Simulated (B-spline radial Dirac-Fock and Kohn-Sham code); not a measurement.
**Magnetic form factor of the 4d shell of Es⁵⁷⁺**

System: Es⁵⁷⁺ in the configuration [Kr] 4d6.

The run's input, task.json:

```json
{"items": [{
  "Z": 99,
  "q": 57,
  "cfg": [[1, 0, 2], [2, 0, 2], [2, 1, 6], [3, 0, 2], [3, 1, 6], [3, 2, 10], [4, 0, 2], [4, 1, 6], [4, 2, 6]],
  "A": 252,
  "rrms": 5.8505,
  "do": ["scatter"],
  "s": [0.0, 0.05, 0.1, 0.15, 0.2, 0.25, 0.3, 0.35, 0.4, 0.45, 0.5, 0.6, 0.7, 0.8, 0.9, 1.0, 1.1, 1.2, 1.4, 1.6, 1.8, 2.0, 2.5, 3.0, 3.5, 4.0, 5.0, 6.0],
  "pz": [0, 0.1, 0.14, 0.2, 0.27, 0.38, 0.53, 0.74, 1.0, 1.5, 2.0, 2.8, 4.0, 5.5, 7.7, 11.0, 15.0, 21.0, 29.0, 41.0, 57.0],
  "hv_scatter": [5000, 8047.8, 10000, 17479.3, 30000, 100000, 200000, 1000000]
}]}
```

Run with: `python xray_run.py task.json out`

Level of theory: relativistic Hartree-Fock (Dirac-Fock) wave functions, averaged over the configuration; a radial atomic solver. ⟨j_K⟩ is the integral of the 4d radial density with the spherical Bessel function j_K(4πsr), s = sin θ/λ.

| s (Å⁻¹) | ⟨j0⟩ | ⟨j2⟩ | ⟨j4⟩ |
| --- | --- | --- | --- |
| 0 | 1.0000 | 0.0000 | 0.0000 |
| 0.05 | 0.9983 | 0.0007 | 0.0000 |
| 0.1 | 0.9934 | 0.0026 | 0.0000 |
| 0.15 | 0.9852 | 0.0059 | 0.0000 |
| 0.2 | 0.9738 | 0.0104 | 0.0000 |
| 0.25 | 0.9593 | 0.0162 | 0.0001 |
| 0.3 | 0.9418 | 0.0230 | 0.0002 |
| 0.35 | 0.9215 | 0.0309 | 0.0004 |
| 0.4 | 0.8986 | 0.0398 | 0.0006 |
| 0.45 | 0.8732 | 0.0494 | 0.0009 |
| 0.5 | 0.8456 | 0.0598 | 0.0014 |
| 0.6 | 0.7845 | 0.0823 | 0.0028 |
| 0.7 | 0.7172 | 0.1062 | 0.0050 |
| 0.8 | 0.6458 | 0.1303 | 0.0081 |
| 0.9 | 0.5722 | 0.1538 | 0.0122 |
| 1 | 0.4984 | 0.1755 | 0.0174 |
| 1.1 | 0.4263 | 0.1947 | 0.0238 |
| 1.2 | 0.3574 | 0.2107 | 0.0312 |
| 1.4 | 0.2341 | 0.2312 | 0.0487 |
| 1.6 | 0.1359 | 0.2354 | 0.0683 |

Radial moments of the shell: ⟨r²⟩ = 0.09007, ⟨r⁴⟩ = 0.01184, ⟨r⁶⟩ = 0.002035 in powers of bohr.

Values without a named source are computed, but for edge energies of neutral atoms, which are taken from tables.
